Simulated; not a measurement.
```yaml
crystal:
  periodic: [false, false, false]
  atoms:
    - {symbol: C, position_ang: [1.237614, -2.791124, -0.384954]}
    - {symbol: O, position_ang: [0.473569, -1.735271, -0.875327]}
    - {symbol: W, position_ang: [-0.044690, -0.016922, -0.404054]}
    - {symbol: O, position_ang: [-1.600957, 0.106034, -1.524714]}
    - {symbol: F, position_ang: [-0.357179, 1.754114, 0.277257]}
    - {symbol: O, position_ang: [-1.249769, -0.544344, 0.965486]}
    - {symbol: C, position_ang: [-2.424002, 0.002542, 1.467955]}
    - {symbol: O, position_ang: [1.378611, -0.039368, 0.844088]}
    - {symbol: C, position_ang: [1.545405, 0.512780, 2.112509]}
    - {symbol: O, position_ang: [0.813523, 0.837724, -1.816309]}
    - {symbol: C, position_ang: [0.527820, 1.974501, -2.574127]}
    - {symbol: H, position_ang: [1.939212, -2.416722, 0.368461]}
    - {symbol: H, position_ang: [1.791073, -3.253334, -1.206043]}
    - {symbol: H, position_ang: [0.582854, -3.539811, 0.071133]}
    - {symbol: H, position_ang: [-2.482771, -0.068949, -1.192351]}
    - {symbol: H, position_ang: [-2.325483, 1.087074, 1.583879]}
    - {symbol: H, position_ang: [-2.647577, -0.447384, 2.438966]}
    - {symbol: H, position_ang: [-3.275711, -0.203998, 0.803370]}
    - {symbol: H, position_ang: [1.356971, 1.590538, 2.086756]}
    - {symbol: H, position_ang: [2.565631, 0.329046, 2.459110]}
    - {symbol: H, position_ang: [0.841371, 0.052245, 2.816205]}
    - {symbol: H, position_ang: [1.324765, 2.123561, -3.305897]}
    - {symbol: H, position_ang: [-0.427541, 1.837582, -3.090732]}
    - {symbol: H, position_ang: [0.457269, 2.849478, -1.920649]}
basis:
  gaussian: {orbitals: def2-SVPD, final_grid: {core_spheres: 20, valence_spheres: 16, degree: 47}}
total_charge: -1
magnetization: {spin_polarized: true, initial_magnetization: 2}
hamiltonian: {xc: {name: CAM-B3LYP}, dispersion: d3bj}
scf: {lower_state_search: off}
```

```sh
$ dft run in.yaml --threads 4 --pin off --events-out ev --progress --plain --max-ram 66560MiB --backend cuda --devices 0, --max-vram 37GiB
```

Shortened log:

```
Error: a molecule whose nuclei and cores have a total charge of 100 cannot have a net charge of -1 together with 2 unpaired electrons
```

Question: Something in this input is off. What?

Answer: The number of unpaired electrons doesn't fit the electron count. The program refused the input.
